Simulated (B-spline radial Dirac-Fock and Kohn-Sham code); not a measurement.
**Ionisation of each subshell: Am⁶⁵⁺**

System: Am⁶⁵⁺ in the configuration [Ar] 3d10 4s2; nuclear rms radius 5.9048 fm (A = 243).

These are calculated numbers from a radial B-spline solver; the model is relaxed Dirac-Fock hole states (ΔSCF) with Breit and QED corrections and a finite nucleus. Correlation energy is missing from these numbers. Energies are counted from the vacuum level.

All terms are in eV, carry their sign (relaxation lowers the binding energy) and add up to the binding energy; ⟨r⟩ is the mean radius of the orbital in the initial state.

| subshell | −ε (Koopmans) | relaxation | Breit | QED | binding energy | ⟨r⟩ (bohr) |
| --- | --- | --- | --- | --- | --- | --- |
| K (1s) | 130119.2 | -61.06 | -535.09 | -287.74 | 129235.3 | 0.013 |
| L1 (2s) | 28119.1 | -21.92 | -68.90 | -48.94 | 27979.4 | 0.054 |
| L2 (2p1/2) | 27281.2 | -27.14 | -113.29 | -4.74 | 27136.0 | 0.043 |
| L3 (2p3/2) | 22758.5 | -21.40 | -59.48 | -6.70 | 22670.9 | 0.054 |
| M1 (3s) | 10096.9 | -3.76 | -15.76 | -12.02 | 10065.4 | 0.137 |
| M2 (3p1/2) | 9724.6 | -4.70 | -25.50 | -1.61 | 9692.8 | 0.129 |
| M3 (3p3/2) | 8615.2 | -3.40 | -13.09 | -2.01 | 8596.7 | 0.146 |
| M4 (3d3/2) | 8063.8 | -5.00 | -11.86 | 0.68 | 8047.6 | 0.126 |
| M5 (3d5/2) | 7840.9 | -4.42 | -8.24 | 0.14 | 7828.4 | 0.131 |
| N1 (4s) | 4968.2 | -0.35 | -5.55 | -4.14 | 4958.2 | 0.272 |

For the deepest level, K (1s), the Breit terms make up -0.414 % of the binding energy, QED -0.223 % and orbital relaxation -0.047 %.

Going to the tabulated ground configuration of the next ion removes an electron from N1 (4s), computed at 4958.2 eV. NIST lists 4960 ± 30 eV as the ionisation energy of this species (theoretical), +1.83 eV from the computed value, within the stated uncertainty.
